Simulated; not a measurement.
Problem. The mean radii <r> (bohr) of the occupied orbitals of an atom or ion are listed with their occupations. Calculated with a radial shooting solver on a logarithmic mesh with Libxc functionals: Dirac Kohn-Sham, BP86, spin-unpolarised, spherical densities, finite nucleus; Fermi nuclear charge, rms radius of each element as measured or else 0.836 A^(1/3) + 0.57 fm.

| orbital | occ. | <r> |
|---|---|---|
| 1s1/2 | 2 | 0.01260 |
| 2s1/2 | 2 | 0.05202 |
| 2p1/2 | 2 | 0.04176 |
| 2p3/2 | 4 | 0.05270 |
| 3s1/2 | 2 | 0.1357 |
| 3p1/2 | 2 | 0.1270 |
| 3p3/2 | 4 | 0.1465 |
| 3d3/2 | 4 | 0.1259 |
| 3d5/2 | 6 | 0.1316 |
| 4s1/2 | 2 | 0.2927 |
| 4p1/2 | 2 | 0.2898 |
| 4p3/2 | 4 | 0.3270 |
| 4d3/2 | 4 | 0.3210 |
| 4d5/2 | 6 | 0.3317 |
| 4f5/2 | 6 | 0.3144 |
| 4f7/2 | 8 | 0.3194 |
| 5s1/2 | 2 | 0.5810 |
| 5p1/2 | 2 | 0.5946 |
| 5p3/2 | 4 | 0.6570 |
| 5d3/2 | 4 | 0.6916 |
| 5d5/2 | 1 | 0.7086 |

Name the element and its charge. Open shells, if any, fill j = l - 1/2 first.

Solution. Z = 97, berkelium, charge +24: Bk24+ in [Xe] 4f14 5d5. The 1s radius gives Z: for a bare nucleus <r> = (2 gamma + 1)/(2Z) with gamma = sqrt(1 - (Z/c)^2), 0.01244 bohr for Z = 97, and screening makes it slightly larger (0.01260 here). The occupations add up to 73, and the charge is Z minus that.

Cost: the calculation behind this took 0.17 s on one thread (processor not recorded).
